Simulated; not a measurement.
Which method gave which barrier?

Saddle point of CH$_{9}$BFN, singlet (CH₅B ([BH2][CH3]) + NH₃ + HF → BNH₄ ([BH2][NH2]) + CH₄ + HF; bonds formed: C2–H7, H5–F8; dative contacts that become bonds: B1–N6; bonds broken: B1–C2, H5–N6, H7–F8), PBE0-D4/def2-TZVP structure:

B1  (-0.224, -0.837, 0.120)
C2  (0.884, 0.365, 1.054)
H3  (0.502, -1.607, -0.443)
H4  (-0.816, -1.257, 1.074)
H5  (-0.431, 0.649, -1.352)
N6  (-1.156, -0.125, -0.912)
H7  (0.747, 0.568, -0.145)
F8  (0.674, 1.301, -1.376)
H9  (0.210, 0.925, 1.696)
H10  (1.765, 0.996, 0.866)
H11  (1.282, -0.517, 1.548)
H12  (-1.972, 0.315, -0.505)
H13  (-1.465, -0.776, -1.625)
(Å)

Program: an electronic-structure code. Basis: def2-TZVPP, with def2-QZVPP for the basis limit. Cores are frozen in the correlated methods. Extrapolation: Hartree–Fock as exp(−7.88 √X), correlation as X^−2.97. Four methods, as single points on the PBE0-D4 structures, gave these electronic barriers from the start structure: 23.91, 26.43, 31.78, 46.02 kcal/mol.

(1) The methods were, in alphabetical order, HF, MP2, PBE-D4, r2SCAN-D4. Which gave which? (Judge from chemistry; the calculation decides.)

T1 diagnostic: at most 0.012.

## Answers

(1) Computed: PBE-D4 23.91; r2SCAN-D4 26.43; MP2 31.78; HF 46.02 kcal/mol. For comparison, CCSD(T) at an estimated basis limit (MP2 extrapolated from triple and quadruple zeta, plus CCSD(T) − MP2 in triple zeta) gives 32.55 kcal/mol.

Labels in which every atom is bracketed show which atoms are joined, not bond orders.

For scale, one of the runs: CCSD(T)/def2-TZVPP, 250 basis functions, launched by `dft run in.yaml --threads 4 --pin off --events-out ev --progress --plain --max-ram 9574MiB`. Time: 2.5 min of wall clock on 4 CPU threads of an Intel Xeon; the host was shared. Peak host memory: 5.7 GiB.
